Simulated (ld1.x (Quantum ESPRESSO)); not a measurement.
# Before and after: RRKJ potential for Pa

```json
{
 "Element": "Pa (Z = 91)",
 "Generator": "ld1.x (Quantum ESPRESSO) 7.5",
 "Type": "norm-conserving RRKJ (Kleinman–Bylander form)",
 "Functional": "PBE",
 "Relativity": "scalar-relativistic",
 "Frozen core": "[Rn]",
 "Valence charge": "5",
 "Reference configuration": "5f2 6d1 7s2 7p0",
 "Partial waves": "7p (bound, empty): rc 4.00 bohr; 6d (bound): rc 3.95 bohr; 5f (bound): rc 1.95 bohr; 7s (bound): rc 2.80 bohr",
 "Local potential": "the s channel",
 "Core correction": "Bessel-smoothed model core, default radius (core density twice the valence density)"
}
```

Change: wave 5f (bound): rc 1.95 bohr becomes 5f (bound): rc 1.84 bohr.

Cutoffs: the cutoffs (Ry, on a coarse ladder) from which the occupation-weighted sum of valence levels, in a spherical-Bessel basis at the reference potential, stays within 10 and 1 mRy of its value at 400 Ry; they do not see the model core or the augmentation charge, which bear on the density cutoff. Errors are all-electron minus pseudo energies relative to the spin-unpolarised reference configuration.

**Question.** How do hardness, ghosts and transferability respond?

**Answer.** The potential gets harder (50 Ry and 60 Ry → 55 Ry and 70 Ry); the errors of the 7 common tests hardly move; neither file shows a bound ghost. A smaller radius makes the pseudo-wave follow the all-electron one further in, where it bends more sharply, so more plane waves are needed.

| quantity | base | changed |
| --- | --- | --- |
| cutoff, loose | 50 Ry | 55 Ry |
| cutoff, tight | 60 Ry | 70 Ry |
| loose cutoff by channel (10 mRy a level) | d 8 Ry, f 50 Ry, s 8 Ry | d 8 Ry, f 55 Ry, s 8 Ry |
| bound ghosts | none | none |
| error for 5f2 6d1 7s1 7p0, meV [ΔE 6.59 eV] | -8.9 | -8.9 |
| error for 5f2 6d1 7s0 7p0, meV [ΔE 18.41 eV] | -74 | -74 |
| error for 5f2 6d0 7s0 7p0, meV [ΔE 36.30 eV] | -315 | -315 |
| error for 5f2 6d0 7s2 7p1, meV [ΔE 1.60 eV] | -34 | -34 |
| error for 5f2 6d2 7s1 7p0, meV [ΔE 1.86 eV] | -12 | -12 |
| error for 5f2 6d1 7s0 7p1, meV [ΔE 10.46 eV] | -38 | -38 |
| error for 5f2 6d1 7s0 7p2, meV [ΔE 6.35 eV] | -46 | -46 |
| s: phases at 4.35 bohr within 0.05 rad from the reference energy up to (Ry; the scan ends near 5) | 0.4 | 0.4 |
| p: phases at 4.35 bohr within 0.05 rad from the reference energy up to (Ry; the scan ends near 5) | 1.0 | 1.0 |
| d: phases at 4.35 bohr within 0.05 rad from the reference energy up to (Ry; the scan ends near 5) | 0.8 | 0.8 |
| f: phases at 4.35 bohr within 0.05 rad from the reference energy up to (Ry; the scan ends near 5) | 0.3 | 0.3 |

Of two timed runs behind this, the shorter took 3.3 s of wall time and the longer 3.5 s, on one thread (processor not recorded).
